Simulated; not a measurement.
Co I, configuration [Ar] 3d6 4s2 4p1 (not the ground configuration). All-electron calculation, non-relativistic Kohn-Sham, r2SCAN, spin-polarised, spherical densities, point nucleus; open shells are filled with parallel spins first; meta-GGA in the generalised Kohn-Sham scheme. Program: a radial shooting solver on a logarithmic mesh with Libxc functionals.

Unscreened Slater integrals over Kohn-Sham orbitals (eV). They are taken over the spin-up orbitals.

| integral | value |
|---|---|
| F0(4p,4p) | 7.1233 |
| F2(4p,4p) | 3.6480 |
| F0(4p,4s) | 7.9801 |
| G1(4p,4s) | 5.0460 |
| F0(4p,3d) | 9.3863 |
| F2(4p,3d) | 1.7316 |
| G1(4p,3d) | 0.66377 |
| G3(4p,3d) | 0.55021 |
| F0(4p,3p) | 9.4825 |
| F2(4p,3p) | 1.4136 |
| G0(4p,3p) | 0.31642 |
| G2(4p,3p) | 0.35995 |
| F0(4s,4s) | 9.2737 |
| F0(4s,3d) | 11.873 |
| G2(4s,3d) | 1.1953 |
| F0(4s,3p) | 12.057 |
| G1(4s,3p) | 0.66459 |
| F0(3d,3d) | 26.466 |
| F2(3d,3d) | 12.294 |
| F4(3d,3d) | 7.6601 |
| F0(3d,3p) | 28.228 |
| F2(3d,3p) | 13.396 |
| G1(3d,3p) | 16.532 |
| G3(3d,3p) | 10.067 |
| F0(3p,3p) | 30.439 |
| F2(3p,3p) | 15.270 |

Derived for the open shells (J is the average intra-shell exchange parameter used in DFT+U). 3d: Racah B = F2/49 - 5 F4/441 = 0.1640 eV, C = 35 F4/441 = 0.6079 eV, C/B = 3.71, F4/F2 = 0.623, J = (F2 + F4)/14 = 1.425 eV. 4p: J = F2/5 = 0.7296 eV.

Time and hardware: the calculation behind this took 0.16 s on one thread (processor not recorded).
